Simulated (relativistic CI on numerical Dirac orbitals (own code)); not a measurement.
Lr I: computed level list

Computed by Dirac-Coulomb-Breit CI, orbitals from a KLI potential per configuration, a model potential for QED, valence Slater integrals scaled by 0.85, P86 correlation energy added to each configuration (own radial code, finite nucleus).

CI space (outside the closed core [Rn] 5f14): 7s2 7p, 7s2 6d, 7s2 7d, 7s2 8s, 7s 6d2, 7s 7p2, 7s2 9s, 7s2 8p, 7s2 9p, 7s2 8d, 7s 7p 6d, 7s2 7f, 7s2 5g, 7s2 9d, 7s2 8f, 7p 6d2, 6d3, 6d2 7d, 6d2 8s, 6d2 9s, 6d2 8p. Double excitations out of closed p, d and f shells are left out; levels of such configurations are missing from the list, as are those of other unlisted configurations, and high levels can miss mixing partners.

The lowest level is 7s2 7p 2P°_1/2, with 90 % of that term; Hund's rules for 7s2 7p give 2P° with J = 1/2, in agreement.

| No. | Configuration | Term | J | E (eV) | % | Lifetime (s) | jj configuration (%) |
| --- | --- | --- | --- | --- | --- | --- | --- |
| 1 | 7s2 7p | 2P° | 1/2 | 0.0000 | 90 |  | 7p1/2 (90) |
| 2 | 7s2 6d | 2D | 3/2 | 0.5953 | 94 |  | 6d3/2 (94) |
| 3 | 7s2 6d | 2D | 5/2 | 0.8572 | 93 | 9.96e+00 | 6d5/2 (93) |
| 4 | 7s2 7p | 2P° | 3/2 | 1.0509 | 91 |  | 7p3/2 (91) |
| 5 | 7s 7p 6d | 4F° | 3/2 | 2.3921 | 87 | 3.48e-07 | 7s 7p1/2 6d3/2 (95) |
| 6 | 7s 7p 6d | 4F° | 5/2 | 2.6753 | 83 | 2.19e-07 | 7s 7p1/2 6d3/2 (63) |
| 7 | 7s2 8s | 2S | 1/2 | 2.7161 | 67 | 1.47e-08 | 8s (67) |
| 8 | 7s 7p2 | 4P | 1/2 | 2.9164 | 45 | 1.60e-08 | 7s 7p1/2^2 (35) |
| 9 | 7s 7p 6d | 4F° | 7/2 | 3.1329 | 90 | 5.55e-07 | 7s 7p1/2 6d5/2 (56) |
| 10 | 7s 7p 6d | 4P° | 5/2 | 3.2175 | 42 | 5.05e-08 | 7s 7p1/2 6d5/2 (85) |
| 11 | 7s 7p 6d | 4D° | 1/2 | 3.2656 | 85 | 1.38e-07 | 7s 7p1/2 6d3/2 (60) |
| 12 | 7s 7p 6d | 4D° | 3/2 | 3.2905 | 68 | 9.44e-08 | 7s 7p1/2 6d3/2 (46) |
| 13 | 7s 7p2 | 4P | 3/2 | 3.3050 | 52 | 5.41e-07 | 7s 7p1/2 7p3/2 (51) |
| 14 | 7s 6d2 | 4F | 3/2 | 3.3410 | 94 |  | 7s 6d3/2^2 (71) |
| 15 | 7s 6d2 | 4F | 5/2 | 3.4102 | 98 |  | 7s 6d3/2 6d5/2 (57) |
| 16 | 7s 6d2 | 4F | 7/2 | 3.5245 | 99 |  | 7s 6d3/2 6d5/2 (86) |
| 17 | 7s2 8p | 2P° | 1/2 | 3.5312 | 88 |  | 8p1/2 (88) |
| 18 | 7s 7p 6d | 2D° | 3/2 | 3.5410 | 64 | 2.07e-08 | 7s 7p3/2 6d3/2 (53) |
| 19 | 7s 7p 6d | 4D° | 5/2 | 3.5857 | 57 | 7.57e-08 | 7s 7p3/2 6d3/2 (72) |
| 20 | 7s 6d2 | 4P | 5/2 | 3.5952 | 46 | 3.08e-06 | 7s 6d3/2 6d5/2 (46) |
| 21 | 7s2 8p | 2P° | 3/2 | 3.6650 | 88 |  | 8p3/2 (88) |
| 22 | 7s 6d2 | 4F | 9/2 | 3.6954 | 99 |  | 7s 6d5/2^2 (71) |
| 23 | 7s 7p 6d | 4F° | 9/2 | 3.7129 | 100 |  | 7s 7p3/2 6d5/2 (100) |
| 24 | 7s2 7d | 2D | 3/2 | 3.7622 | 93 | 1.57e-08 | 7d3/2 (93) |
| 25 | 7s 7p 6d | 4P° | 1/2 | 3.7854 | 95 | 6.28e-06 | 7s 7p3/2 6d3/2 (94) |
| 26 | 7s2 7d | 2D | 5/2 | 3.8177 | 88 | 1.24e-08 | 7d5/2 (88) |
| 27 | 7s 7p 6d | 4P° | 3/2 | 3.8406 | 71 | 1.06e-07 | 7s 7p3/2 6d3/2 (61) |
| 28 | 7s 7p 6d | 4D° | 7/2 | 3.8637 | 87 | 2.36e-06 | 7s 7p3/2 6d5/2 (55) |
| 29 | 7s 7p 6d | 4P° | 5/2 | 3.9662 | 48 | 2.35e-08 | 7s 7p3/2 6d5/2 (51) |
| 30 | 7s2 9s | 2S | 1/2 | 4.0491 | 93 | 2.11e-08 | 9s (93) |
| 31 | 7s 6d2 | 2D | 3/2 | 4.0742 | 62 | 7.13e-09 | 7s 6d3/2 6d5/2 (31) |
| 32 | 7s 6d2 | 2D | 5/2 | 4.2613 | 61 | 2.63e-08 | 7s 6d5/2^2 (64) |
| 33 | 7s 7p 6d | 2F° | 5/2 | 4.3239 | 56 | 4.42e-09 | 7s 7p3/2 6d5/2 (43) |
| 34 | 7s 6d2 | 4P | 1/2 | 4.3649 | 51 | 8.22e-09 | 7s 6d3/2 6d5/2 (41) |
| 35 | 7s2 9p | 2P° | 1/2 | 4.5301 | 96 | 2.01e-08 | 9p1/2 (96) |
| 36 | 7s2 9p | 2P° | 3/2 | 4.5879 | 90 | 1.93e-08 | 9p3/2 (90) |
| 37 | 7s2 8d | 2D | 3/2 | 4.6497 | 65 | 1.94e-08 | 8d3/2 (65) |
| 38 | 7s 6d2 | 4P | 3/2 | 4.6669 | 36 | 1.76e-08 | 8d3/2 (34) |
| 39 | 7s2 8d | 2D | 5/2 | 4.6701 | 97 | 1.66e-08 | 8d5/2 (97) |
| 40 | 7s 7p 6d | 2D° | 3/2 | 4.6844 | 59 | 2.49e-09 | 7s 7p1/2 6d3/2 (27) |
| 41 | 7s 6d2 | 2G | 7/2 | 4.6846 | 92 | 2.00e-06 | 7s 6d3/2 6d5/2 (91) |
| 42 | 7s 6d2 | 2G | 9/2 | 4.7136 | 97 |  | 7s 6d3/2 6d5/2 (69) |
| 43 | 7s 6d2 | 2P | 1/2 | 4.7185 | 42 | 5.21e-09 | 7s 6d3/2^2 (45) |
| 44 | 7s 6d2 | 2F | 5/2 | 4.8110 | 92 | 1.22e-07 | 7s 6d3/2 6d5/2 (54) |
| 45 | 7s 7p 6d | 2F° | 5/2 | 4.8176 | 48 | 1.08e-08 | 7f5/2 (39) |
| 46 | 7s 7p 6d | 2F° | 7/2 | 4.8377 | 72 | 7.83e-09 | 7s 7p3/2 6d5/2 (47) |
| 47 | 7s2 7f | 2F° | 7/2 | 4.8602 | 64 | 1.08e-08 | 7f7/2 (64) |
| 48 | 7s2 7f | 2F° | 5/2 | 4.9398 | 60 | 6.15e-09 | 7f5/2 (60) |
| 49 | 7s2 9d | 2D | 5/2 | 4.9583 | 46 |  | 9d5/2 (46) |

Energies count from the lowest computed level; ° marks odd parity; lifetimes are radiative, by E1, M1, E2, M2, E3 decay to levels of this space only; some are left blank where a channel outside the calculation adds to the decay or the decay crosses a small, uncertain gap. Filled j subshells are mostly left out of the jj labels.

The mean weight of the leading LS term, summed over parents, in these 49 levels is 75 %, and that of the leading jj configuration (from the same eigenvectors) 67 %.

For a near-neutral ion this model can misplace configurations by up to about 10,000 cm⁻¹ (more where the count of f electrons changes) and terms by 10 to 25 % of their spread. Rates follow the energies as ν³ (E1, M1) or ν⁵ (E2), so they and the lifetimes can be off by large factors. The fine structure of a lone outer electron comes out too small, for d and f at times inverted, and misplaced configurations move strength between like terms.

LS names give the leading component of a level, which can be under half, so a name can repeat, a term be missing and a line seem to break the LS rules.

Cost: the calculation behind this took 4.5 s of wall time on one thread of Intel Xeon Platinum 8375C (Ice Lake). The host was shared with other jobs, which can slow a run.
